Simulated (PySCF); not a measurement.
ITl, charge +1, doublet, geometry from GFN2-xTB (such geometries of metal compounds can be far from the true shape) (a state made from the parent by changing its charge; the spin is typed, not shown lowest) (core potentials on I, Tl).

PySCF was given this input:
```python
from pyscf import gto, scf, solvent

mol = gto.Mole()
mol.atom = '''
    Tl   -0.00000000   -0.00000000   -1.39728032
    I     0.00000000    0.00000000    2.13546614
'''
mol.basis = 'def2-svpd'
mol.ecp = {'I': 'def2-svpd', 'Tl': 'def2-svpd'}
mol.charge = 1
mol.spin = 1
mol.verbose = 4
mol.build()

mf = scf.UHF(mol)
mf = mf.PCM()
mf.with_solvent.method = 'IEF-PCM'
mf.with_solvent.eps = 32.613
mf.kernel()
```

Q: What does this run give for the number of basis functions, <S^2>, total energy?

A: 
```yaml
number_of_basis_functions: 67
"<S^2>": 0.760
total_energy: -468.0836 Eh
```

These values belong to the state on which the SCF converged, which isn't shown to be the lowest.
